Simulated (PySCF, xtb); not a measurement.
C3H7O, SMILES CC(C)=[OH+], charge +1.

Harmonic wavenumbers (cm⁻¹) from GFN2-xTB run with xtb at its own minimum, in rising order: 78, 144, 383, 467, 483, 693, 866, 898, 958, 1009, 1039, 1076, 1322, 1333, 1337, 1363, 1374, 1412, 1434, 1519, 2943, 2944, 3030, 3037, 3039, 3052, 3294.

**Question.** What does PBE-D3(BJ)/def2-SVP (PySCF 2.14.0) give at its own minimum? (Estimate from the structure and the level; the computed values follow.)

**Answer.** 107, 134, 393, 474, 500, 695, 839, 885, 909, 1021, 1033, 1122, 1277, 1290, 1327, 1347, 1375, 1392, 1454, 1569, 2945, 2956, 3039, 3048, 3101, 3125, 3542. Paired by order, the mean absolute difference is 32 cm⁻¹ and the zero-point energies are 57.9 and 58.5 kcal/mol.
